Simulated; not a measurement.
Computed with frozen-core SC-NEVPT2@CASSCF(2e,2o)/cc-pVTZ // PBE0-D3(BJ)/def2-TZVP.

Input:
```yaml
crystal:
  periodic: [false, false, false]
  atoms:
    - { symbol: B, position_ang: [-0.978958, -0.06951, 0.493124] }
    - { symbol: C, position_ang: [0.49632, 0.141933, 0.398069] }
    - { symbol: O, position_ang: [1.3422, 0.0082, -0.58825] }
    - { symbol: H, position_ang: [-1.565555, -0.433653, -0.488063] }
    - { symbol: H, position_ang: [-1.535895, 0.12526, 1.529232] }
    - { symbol: H, position_ang: [2.241893, 0.227771, -0.314287] }
basis:
  gaussian: { orbitals: cc-pVTZ }
correlation:
  method: sc_nevpt2
  active_space: { window: { electrons: 2, orbitals: 2 } }
magnetization:
  spin_polarized: false
  initial_magnetization: 2
```

Output:

```
WARN dft: RAYON_NUM_THREADS=2 ignored (pool sized by the plan → 2); use --threads N
Functional definition: HF
771 factors; integrals over basis functions are off by at most 1.2e-3 eV
mean field evaluation 1: about -3783.2334 eV, gradient 2.3e1 eV
mean field evaluation 2: about -3783.2365 eV, gradient 2.3e1 eV
mean field evaluation 4: about -3785.2183 eV, gradient 4.7e0 eV
mean field evaluation 8: about -3785.3307 eV, gradient 2.2e-1 eV
mean field -3785.33161729 eV, -139.1083711454 hartree, gradient 2.2e-6 eV, S^2 2.000000; 0 other end points of the search recorded, 0 dependent functions left out
reference -3785.33161729 eV, -139.1083711454 hartree; 12, 10 occupied and 120, 122 virtual orbitals, 771 factors
state -3785.33161729 eV, -139.1083711454 hartree
state -3785.33161729 eV, -139.1083711454 hartree; corrected -3797.73695112 eV, -139.5642587551 hartree
Total energy: -3797.73695112 eV, -139.5642587551 hartree
```
